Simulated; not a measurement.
# Cost against result

Saddle point of CH$_{10}$OSi$_{2}$, closed shell (CH₈Si₂ ([CH3][SiH2][SiH3]) + H₂O → CH₆OSi ([CH3][SiH2][OH]) + SiH₄; bonds formed: Si1–O7, Si2–H6; bonds broken: Si1–Si2, H6–O7), PBE0-D4/def2-TZVP structure:

```tsv
atom	x (Å)	y (Å)	z (Å)
Si1	0.3359	-1.0239	0.1060
Si2	-0.4548	1.4654	1.1074
H3	-0.1772	-1.4809	1.4198
H4	1.1415	-2.2086	-0.3625
C5	-0.8725	-0.7664	-1.2970
H6	1.4430	0.8240	0.3033
O7	1.9336	-0.0695	0.1107
H8	-0.0480	1.9828	2.4551
H9	-1.8159	0.8743	1.3205
H10	-0.7117	2.6917	0.2771
H11	-1.1951	-1.7396	-1.6787
H12	-0.3775	-0.2392	-2.1175
H13	-1.7446	-0.1837	-1.0007
H14	2.5432	-0.1261	-0.6432
```

Barriers are electronic and count from the start structure reached by relaxing down the imaginary mode.

Program: an electronic-structure code. Basis: as named in each row. Cores are frozen in the correlated methods. B3LYP uses VWN-RPA correlation. Extrapolation: Hartree–Fock as exp(−7.88 √X), correlation as X^−2.97.

Times are rough, for one single point on 8 threads of a shared host (Arm Neoverse V2).

The estimate by CCSD(T) at an estimated basis limit (MP2 extrapolated from triple and quadruple zeta, plus CCSD(T) − MP2 in triple zeta) is 43.75 kcal/mol.

| method | basis | time (s) | barrier (kcal/mol) | method less estimate |
| --- | --- | --- | --- | --- |
| HF | STO-3G | under 1 | 80.90 | 37.15 |
| PBE-D4 | STO-3G | under 1 | 37.27 | -6.48 |
| SPW92 | def2-SVP | under 1 | 27.83 | -15.92 |
| B3LYP-D4 | 6-31G | under 1 | 41.70 | -2.05 |
| PBE-D4 | def2-SVP | under 1 | 35.92 | -7.83 |
| PBE0-D4 | def2-SVP | under 1 | 40.57 | -3.18 |
| SPW92 | def2-TZVPP | under 1 | 28.51 | -15.24 |
| PBE-D4 | def2-TZVPP | 1 | 35.81 | -7.94 |
| BLYP-D4 | def2-TZVPP | 1 | 38.82 | -4.93 |
| B3LYP-D4 | def2-TZVPP | 2 | 41.66 | -2.09 |
| BHLYP-D4 | def2-TZVPP | 2 | 45.95 | 2.20 |
| PBE0-D4 | def2-TZVPP | 2 | 39.55 | -4.20 |
| CAM-B3LYP-D4 | def2-TZVPP | 2 | 42.93 | -0.82 |
| wB97M-V | def2-SVP | 2 | 41.18 | -2.57 |
| CCSD(T) | def2-SVP | 2 | 48.97 | 5.22 |
| r2SCAN-D4 | def2-TZVPP | 2 | 39.10 | -4.65 |
| r2SCAN0-D4 | def2-TZVPP | 3 | 41.30 | -2.45 |
| B2PLYP | def2-TZVPP | 3 | 43.35 | -0.40 |
| RPA on PBE | def2-TZVPP | 3 | 44.26 | 0.51 |
| PBE-QIDH | def2-TZVPP | 3 | 42.56 | -1.19 |
| wB97X-V | def2-TZVPP | 4 | 44.08 | 0.33 |
| wB97M-V | def2-TZVPP | 4 | 40.99 | -2.76 |
| B97M-V | def2-TZVPP | 5 | 41.47 | -2.28 |
| MP2 | def2-QZVPP | 14 | 42.81 | -0.94 |
| CCSD(T) | def2-TZVPP | 89 | 43.99 | 0.24 |

All methods are single points on the PBE0-D4 structures.

The T1 diagnostic stays at or below 0.013.

Labels in which every atom is bracketed show which atoms are joined, not bond orders.
